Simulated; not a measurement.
Values are calculated unless marked as measured or tabulated.
All-electron atom: Pb42+ in [Kr] 4d4.

Code: a radial shooting solver on a logarithmic mesh with Libxc functionals. Model: Dirac Kohn-Sham, BP86, spin-unpolarised, spherical densities, point nucleus; open shells fill j = l - 1/2 first.

Energy parts (hartree):
part                       energy
total                 -19800.8644
kinetic                23252.1350
electron-nucleus      -47142.8529
Hartree                 4403.4308
exchange-correlation    -313.5773

Orbitals (lengths in bohr, moments of r in powers of bohr; <r^-3> diverges for s and p1/2; r(max) is where P^2 peaks):
1s1/2: occ. 2; eigenvalue (hartree) -3305.039; <r^2> 0.0003571; <r> 0.01604; r(max) 0.009835
2s1/2: occ. 2; eigenvalue (hartree) -649.4037; <r^2> 0.005357; <r> 0.06686; r(max) 0.05735
2p1/2: occ. 2; eigenvalue (hartree) -626.4476; <r^2> 0.003772; <r> 0.05486; r(max) 0.04198
2p3/2: occ. 4; eigenvalue (hartree) -545.9246; <r^2> 0.004951; <r> 0.06377; r(max) 0.04969; <r^-3> 23400
3s1/2: occ. 2; eigenvalue (hartree) -208.4615; <r^2> 0.03407; <r> 0.1723; r(max) 0.1607
3p1/2: occ. 2; eigenvalue (hartree) -198.3129; <r^2> 0.03090; <r> 0.1628; r(max) 0.1497
3p3/2: occ. 4; eigenvalue (hartree) -179.9229; <r^2> 0.03685; <r> 0.1783; r(max) 0.1649; <r^-3> 5677
3d3/2: occ. 4; eigenvalue (hartree) -163.5566; <r^2> 0.02797; <r> 0.1547; r(max) 0.1280; <r^-3> 994.6
3d5/2: occ. 6; eigenvalue (hartree) -159.6244; <r^2> 0.02956; <r> 0.1594; r(max) 0.1321; <r^-3> 813.1
4s1/2: occ. 2; eigenvalue (hartree) -93.34211; <r^2> 0.1395; <r> 0.3520; r(max) 0.3453
4p1/2: occ. 2; eigenvalue (hartree) -88.90660; <r^2> 0.1377; <r> 0.3483; r(max) 0.3405
4p3/2: occ. 4; eigenvalue (hartree) -83.16126; <r^2> 0.1567; <r> 0.3720; r(max) 0.3655; <r^-3> 1823
4d3/2: occ. 4; eigenvalue (hartree) -76.14181; <r^2> 0.1487; <r> 0.3604; r(max) 0.3489; <r^-3> 313.0
4d5/2: occ. 0; eigenvalue (hartree) -74.93231; <r^2> 0.1540; <r> 0.3670; r(max) 0.3558; <r^-3> 253.3
4f5/2: occ. 0; eigenvalue (hartree) -66.66935; <r^2> 0.1281; <r> 0.3366; r(max) 0.2920; <r^-3> 66.50
4f7/2: occ. 0; eigenvalue (hartree) -66.31513; <r^2> 0.1301; <r> 0.3394; r(max) 0.2947; <r^-3> 63.62
5s1/2: occ. 0; eigenvalue (hartree) -52.47093; <r^2> 0.4160; <r> 0.6100; r(max) 0.6256
5p1/2: occ. 0; eigenvalue (hartree) -50.36927; <r^2> 0.4227; <r> 0.6136; r(max) 0.6295
5p3/2: occ. 0; eigenvalue (hartree) -47.94505; <r^2> 0.4669; <r> 0.6451; r(max) 0.6647; <r^-3> 781.1
5d3/2: occ. 0; eigenvalue (hartree) -44.63884; <r^2> 0.4731; <r> 0.6467; r(max) 0.6665; <r^-3> 136.0
5d5/2: occ. 0; eigenvalue (hartree) -44.11551; <r^2> 0.4853; <r> 0.6552; r(max) 0.6760; <r^-3> 109.9

The highest occupied level is 4d3/2 at -2071.9 eV. The density falls to 0.001 e/bohr^3 at r = 0.98 bohr. Summed over all electrons, <r^2> = 2.381 bohr^2, which gives a Langevin (diamagnetic) susceptibility term of -1.89 x 10^-6 cm^3/mol.

Run time: the run behind this needed 0.12 s (wall time) on one thread (processor not recorded).
